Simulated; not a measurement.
The rutherfordium ion Rf4+, configuration [Rn] 5f14 (the NIST ground configuration). All-electron calculation, Dirac Kohn-Sham, PBE, spin-unpolarised, spherical densities, finite nucleus; Fermi nuclear charge, rms radius 5.95 fm (estimated from 0.836 A^(1/3) + 0.57 fm). Program: a radial shooting solver on a logarithmic mesh with Libxc functionals.

Unscreened Slater integrals over Kohn-Sham orbitals (eV). Large and small components are both included. Empty in this configuration: 6d3/2.

| integral | value |
|---|---|
| F0(5f7/2,5f7/2) | 26.123 |
| F2(5f7/2,5f7/2) | 13.033 |
| F4(5f7/2,5f7/2) | 8.5514 |
| F6(5f7/2,5f7/2) | 6.2973 |
| F0(5f7/2,5f5/2) | 26.488 |
| F2(5f7/2,5f5/2) | 13.219 |
| F4(5f7/2,5f5/2) | 8.6779 |
| G2(5f7/2,5f5/2) | 13.191 |
| G4(5f7/2,5f5/2) | 8.6630 |
| G6(5f7/2,5f5/2) | 6.3823 |
| F0(5f7/2,6p3/2) | 19.071 |
| F2(5f7/2,6p3/2) | 7.8469 |
| G2(5f7/2,6p3/2) | 4.4211 |
| G4(5f7/2,6p3/2) | 3.3687 |
| F0(5f7/2,6p1/2) | 21.773 |
| G4(5f7/2,6p1/2) | 5.1329 |
| F0(5f7/2,6d3/2) | 15.171 |
| F2(5f7/2,6d3/2) | 4.9286 |
| G3(5f7/2,6d3/2) | 1.9381 |
| G5(5f7/2,6d3/2) | 1.4898 |
| F0(5f5/2,5f5/2) | 26.868 |
| F2(5f5/2,5f5/2) | 13.425 |
| F4(5f5/2,5f5/2) | 8.8217 |
| F0(5f5/2,6p3/2) | 19.192 |
| F2(5f5/2,6p3/2) | 7.7315 |
| G2(5f5/2,6p3/2) | 4.1668 |
| G4(5f5/2,6p3/2) | 3.2045 |
| F0(5f5/2,6p1/2) | 21.960 |
| G2(5f5/2,6p1/2) | 6.7351 |
| F0(5f5/2,6d3/2) | 15.230 |
| F2(5f5/2,6d3/2) | 4.8060 |
| G1(5f5/2,6d3/2) | 2.2391 |
| G3(5f5/2,6d3/2) | 1.8038 |
| F0(6p3/2,6p3/2) | 16.419 |
| F2(6p3/2,6p3/2) | 9.0285 |
| F0(6p3/2,6p1/2) | 17.732 |
| G2(6p3/2,6p1/2) | 8.7137 |
| F0(6p3/2,6d3/2) | 13.895 |
| F2(6p3/2,6d3/2) | 7.0898 |
| G1(6p3/2,6d3/2) | 8.4006 |
| G3(6p3/2,6d3/2) | 5.2717 |
| F0(6p1/2,6p1/2) | 19.617 |
| F0(6p1/2,6d3/2) | 14.554 |
| G1(6p1/2,6d3/2) | 6.2483 |
| F0(6d3/2,6d3/2) | 12.376 |
| F2(6d3/2,6d3/2) | 6.7018 |

Run time: the calculation behind this took 0.21 s of wall time on one thread (processor not recorded).
